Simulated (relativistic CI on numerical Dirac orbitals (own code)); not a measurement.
Energy levels of Fm²³⁺

Calculated at this level of theory: Dirac-Coulomb-Breit CI, KLI orbitals optimised for each configuration, model QED, unscaled Slater integrals (own radial code, finite nucleus).

CI space (outside the closed core [Kr] 4d10 4f14): 5s2 5p6 5d9, 5s2 5p6 5d8 5f, 5s2 5p5 5d10, 5s2 5p6 5d8 6s, 5s2 5p6 5d8 5g, 5s 5p6 5d10, 5s2 5p5 5d9 5f, 5s2 5p6 5d8 6p, 5s2 5p6 5d7 5f 6s, 5s2 5p6 5d7 6s 6p, 5s2 5p6 5d8 6d, 5s2 5p5 5d9 5g, 5s 5p6 5d9 5f, 5s2 5p5 5d9 6s, 5s2 5p6 5d7 6s2, 5s2 5p6 5d6 5f 6s2, 5s2 5p6 5d6 5g 6s2, 5s2 5p5 5d7 5f 6s2. Double excitations out of closed p, d and f shells are left out; levels of such configurations are missing from the list, as are those of other unlisted configurations, and high levels can miss mixing partners.

The lowest level is 5s2 5p6 5d9 2D_5/2, with 100 % of that term; Hund's rules for 5s2 5p6 5d9 give 2D with J = 5/2, in agreement.

| No. | Configuration | Term | J | E (cm⁻¹) | % | Lifetime (s) | jj configuration (%) |
| --- | --- | --- | --- | --- | --- | --- | --- |
| 1 | 5s2 5p6 5d9 | 2D | 5/2 | 0 | 100 |  | 5d5/2^5 (100) |
| 2 | 5s2 5p6 5d9 | 2D | 3/2 | 138806 | 100 | 2.32e-05 | 5d3/2^3 5d5/2^6 (100) |
| 3 | 5s2 5p5 5d10 | 2P° | 3/2 | 1129400 | 67 | 1.73e-10 | 5p3/2^3 (67) |
| 4 | 5s2 5p6 5d8 6s | 4F | 9/2 | 1147145 | 88 | 8.02e-07 | 5d5/2^4 6s (99) |
| 5 | 5s2 5p6 5d8 5f | 4F° | 5/2 | 1161581 | 29 | 3.44e-09 | 5d5/2^4 5f5/2 (99) |
| 6 | 5s2 5p6 5d8 6s | 2F | 7/2 | 1161756 | 58 | 4.90e-08 | 5d5/2^4 6s (99) |
| 7 | 5s2 5p6 5d8 5f | 4F° | 7/2 | 1168036 | 48 | 2.35e-09 | 5d5/2^4 5f5/2 (87) |
| 8 | 5s2 5p6 5d8 6s | 2D | 5/2 | 1169763 | 47 | 1.48e-07 | 5d5/2^4 6s (100) |
| 9 | 5s2 5p6 5d8 5f | 4D° | 3/2 | 1174830 | 27 | 3.01e-10 | 5d5/2^4 5f5/2 (77) |
| 10 | 5s2 5p6 5d8 6s | 2D | 3/2 | 1176517 | 51 | 6.00e-08 | 5d5/2^4 6s (99) |
| 11 | 5s2 5p6 5d8 5f | 2I° | 13/2 | 1183641 | 39 |  | 5d5/2^4 5f5/2 (98) |
| 12 | 5s2 5p6 5d8 5f | 4F° | 9/2 | 1184000 | 36 | 4.85e-05 | 5d5/2^4 5f5/2 (77) |
| 13 | 5s2 5p6 5d8 5f | 2F° | 5/2 | 1185078 | 37 | 3.39e-10 | 5d5/2^4 5f5/2 (85) |
| 14 | 5s2 5p6 5d8 5f | 4H° | 11/2 | 1192552 | 42 | 8.58e-04 | 5d5/2^4 5f5/2 (88) |
| 15 | 5s2 5p6 5d8 5f | 4I° | 15/2 | 1200035 | 85 | 1.67e-02 | 5d5/2^4 5f7/2 (99) |
| 16 | 5s2 5p6 5d8 5f | 4D° | 7/2 | 1201042 | 30 | 2.13e-09 | 5d5/2^4 5f5/2 (72) |
| 17 | 5s2 5p6 5d8 5f | 2P° | 1/2 | 1203473 | 45 | 1.04e-09 | 5d5/2^4 5f7/2 (99) |
| 18 | 5s2 5p6 5d8 5f | 2D° | 3/2 | 1205350 | 48 | 2.75e-10 | 5d5/2^4 5f5/2 (88) |
| 19 | 5s2 5p6 5d8 5f | 2G° | 9/2 | 1207289 | 49 | 2.97e-05 | 5d5/2^4 5f7/2 (76) |
| 20 | 5s2 5p6 5d8 5f | 4H° | 13/2 | 1210697 | 69 | 8.02e-03 | 5d5/2^4 5f7/2 (98) |
| 21 | 5s2 5p6 5d8 6s | 2S | 1/2 | 1214310 | 46 | 8.33e-08 | 5d5/2^4 6s (98) |
| 22 | 5s2 5p6 5d8 5f | 2H° | 9/2 | 1216892 | 29 | 3.73e-05 | 5d5/2^4 5f5/2 (90) |
| 23 | 5s2 5p6 5d8 5f | 2P° | 1/2 | 1222084 | 51 | 6.52e-10 | 5d5/2^4 5f5/2 (98) |
| 24 | 5s2 5p6 5d8 5f | 2F° | 7/2 | 1224179 | 41 | 1.61e-09 | 5d5/2^4 5f7/2 (73) |
| 25 | 5s2 5p6 5d8 5f | 2H° | 11/2 | 1226129 | 46 | 6.78e-05 | 5d5/2^4 5f7/2 (89) |
| 26 | 5s2 5p6 5d8 5f | 2F° | 5/2 | 1241985 | 31 | 4.19e-09 | 5d5/2^4 5f7/2 (60) |
| 27 | 5s2 5p6 5d8 5f | 2G° | 9/2 | 1244062 | 42 | 2.88e-05 | 5d5/2^4 5f7/2 (91) |
| 28 | 5s2 5p6 5d8 5f | 4G° | 11/2 | 1254674 | 48 | 3.25e-04 | 5d5/2^4 5f7/2 (97) |
| 29 | 5s2 5p6 5d8 5f | 2P° | 3/2 | 1255774 | 24 | 1.22e-11 | 5d5/2^4 5f7/2 (49) |
| 30 | 5s2 5p6 5d8 5f | 2P° | 3/2 | 1263833 | 33 | 1.02e-10 | 5d5/2^4 5f7/2 (92) |
| 31 | 5s2 5p6 5d8 5f | 2F° | 5/2 | 1267021 | 37 | 6.39e-10 | 5d5/2^4 5f5/2 (61) |
| 32 | 5s2 5p6 5d8 5f | 4G° | 7/2 | 1269848 | 39 | 8.55e-12 | 5d5/2^4 5f7/2 (47) |
| 33 | 5s2 5p6 5d8 5f | 4F° | 5/2 | 1275233 | 30 | 7.76e-12 | 5d5/2^4 5f7/2 (50) |
| 34 | 5s2 5p6 5d8 6s | 4F | 7/2 | 1284604 | 71 | 7.84e-08 | 5d3/2^3 5d5/2^5 6s (99) |
| 35 | 5s2 5p6 5d8 6s | 4F | 5/2 | 1286495 | 72 | 1.37e-07 | 5d3/2^3 5d5/2^5 6s (99) |
| 36 | 5s2 5p6 5d8 5f | 4F° | 3/2 | 1290470 | 78 | 2.65e-09 | 5d3/2^3 5d5/2^5 5f5/2 (94) |
| 37 | 5s2 5p6 5d8 5f | 2F° | 7/2 | 1291175 | 42 | 4.46e-10 | 5d5/2^4 5f7/2 (95) |
| 38 | 5s2 5p6 5d8 5f | 4D° | 1/2 | 1303347 | 48 | 9.92e-09 | 5d3/2^3 5d5/2^5 5f5/2 (94) |
| 39 | 5s2 5p6 5d8 6s | 4P | 3/2 | 1304593 | 67 | 3.38e-07 | 5d3/2^3 5d5/2^5 6s (99) |
| 40 | 5s2 5p6 5d8 6s | 4P | 5/2 | 1306258 | 43 | 5.40e-08 | 5d3/2^3 5d5/2^5 6s (100) |
| 41 | 5s2 5p6 5d8 5f | 4F° | 5/2 | 1306619 | 39 | 1.71e-10 | 5d3/2^3 5d5/2^5 5f5/2 (86) |
| 42 | 5s2 5p6 5d8 5f | 4D° | 3/2 | 1316024 | 42 | 6.39e-10 | 5d3/2^3 5d5/2^5 5f5/2 (90) |
| 43 | 5s2 5p6 5d8 5f | 4I° | 11/2 | 1316049 | 62 | 1.96e-05 | 5d3/2^3 5d5/2^5 5f5/2 (95) |
| 44 | 5s2 5p6 5d8 6s | 2P | 3/2 | 1317021 | 57 | 3.72e-08 | 5d3/2^3 5d5/2^5 6s (98) |
| 45 | 5s2 5p6 5d8 5f | 4H° | 9/2 | 1317892 | 40 | 3.32e-06 | 5d3/2^3 5d5/2^5 5f5/2 (88) |

Energies count from the lowest computed level; ° marks odd parity; lifetimes are radiative, by E1, M1, E2, M2, E3 decay to levels of this space only; some are left blank where a channel outside the calculation adds to the decay or the decay crosses a small, uncertain gap. Filled j subshells are mostly left out of the jj labels.

The mean weight of the leading LS term, summed over parents, in these 45 levels is 50 %, and that of the leading jj configuration (from the same eigenvectors) 88 %, so jj coupling describes them better and the LS labels are nominal.

At this charge energies of transitions that change n are usually good to better than 1 %, and those within a shell (Δn = 0) to a few per cent.

LS names give the leading component of a level, which can be under half, so a name can repeat, a term be missing and a line seem to break the LS rules.

Run time: the run behind this needed 2.1 s of wall time on one thread of Intel Xeon 6975P-C (Granite Rapids). The host was shared with other jobs.
